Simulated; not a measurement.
```yaml
crystal:
  periodic: [false, false, false]
  atoms:
    - {symbol: C, position_ang: [-0.814184, -2.049717, 1.052137]}
    - {symbol: C, position_ang: [-1.029755, -1.644070, -0.407636]}
    - {symbol: C, position_ang: [-1.024036, -0.112798, -0.663229]}
    - {symbol: C, position_ang: [0.238271, 0.602977, -0.159805]}
    - {symbol: C, position_ang: [1.566927, 0.049649, -0.722849]}
    - {symbol: C, position_ang: [1.731068, 0.267079, -2.226997]}
    - {symbol: C, position_ang: [2.721509, 0.682047, 0.042815]}
    - {symbol: O, position_ang: [3.512376, 1.496383, -0.393305]}
    - {symbol: O, position_ang: [2.753667, 0.225889, 1.324383]}
    - {symbol: C, position_ang: [3.768143, 0.797367, 2.156720]}
    - {symbol: C, position_ang: [-2.253257, 0.498856, -0.005563]}
    - {symbol: O, position_ang: [-2.281042, 1.063724, 1.072615]}
    - {symbol: O, position_ang: [-3.361393, 0.294415, -0.765071]}
    - {symbol: C, position_ang: [-4.587557, 0.767285, -0.195175]}
    - {symbol: H, position_ang: [-1.562018, -1.580831, 1.723444]}
    - {symbol: H, position_ang: [0.187558, -1.750759, 1.422100]}
    - {symbol: H, position_ang: [-0.896313, -3.148639, 1.169697]}
    - {symbol: H, position_ang: [-0.249537, -2.107821, -1.048835]}
    - {symbol: H, position_ang: [-1.996386, -2.044936, -0.778199]}
    - {symbol: H, position_ang: [-1.146334, 0.036350, -1.756365]}
    - {symbol: H, position_ang: [0.166665, 1.682802, -0.411009]}
    - {symbol: H, position_ang: [0.252736, 0.552855, 0.946332]}
    - {symbol: H, position_ang: [1.612807, -1.036317, -0.490157]}
    - {symbol: H, position_ang: [2.691429, -0.147818, -2.590040]}
    - {symbol: H, position_ang: [1.729813, 1.349359, -2.465753]}
    - {symbol: H, position_ang: [0.912335, -0.218037, -2.794083]}
    - {symbol: H, position_ang: [3.693500, 0.281059, 3.130183]}
    - {symbol: H, position_ang: [4.773965, 0.649983, 1.714089]}
    - {symbol: H, position_ang: [3.605750, 1.886879, 2.287210]}
    - {symbol: H, position_ang: [-5.376996, 0.547371, -0.935909]}
    - {symbol: H, position_ang: [-4.536498, 1.856654, 0.004720]}
    - {symbol: H, position_ang: [-4.803196, 0.252761, 0.763537]}
basis:
  gaussian: {orbitals: def2-TZVP}
magnetization: {spin_polarized: true, initial_magnetization: 2}
hamiltonian: {xc: pbe0, dispersion: d4}
scf: {omitted_lower_state_checks: [starts]}
output: {orbitals: {seedname: orbitals}}
```

```sh
$ dft run in.yaml --threads 6 --pin off --events-out ev --progress --plain --max-ram 7833MiB
```

Question: Does this run fit into the memory that it is given?

Answer: No. It has 542 basis functions, and the program plans for 9 GiB where 8 GiB are given.

Timing: the PBE0-D4/def2-TZVP single point behind this (32 atoms in its input) lasted 20 s of wall time on 6 threads of Intel Xeon at 2.5 GHz. The host was shared, and the program was a development build.
